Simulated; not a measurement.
The numbers below are computed, except where a source is named.
Q: Successive ionisation energies (eV) of one element, from differences of total energies of ions in their ground configurations, starting at charge 88: 30406, 30859, 31298, 31946, 32409, 32859, 38054, 38555, 151362, 153495. Code: a radial shooting solver on a logarithmic mesh with Libxc functionals. Model: scalar-relativistic Kohn-Sham, r2SCAN, spin-polarised, spherical densities, finite nucleus; open shells are filled with parallel spins first (spin-orbit coupling, left out, can overturn this in heavy ions); meta-GGA in the generalised Kohn-Sham scheme; Fermi nuclear charge, rms radius 5.84 fm (estimated from 0.836 A^(1/3) + 0.57 fm). Which element is it?

A: Californium (Z = 98). The first species listed is Cf88+ in [Ne], the last Cf97+ in 1s1.

Cost: 10 timed runs behind this needed 0.03 to 0.1 s of wall time each (median 0.06 s), on one thread (processor not recorded).
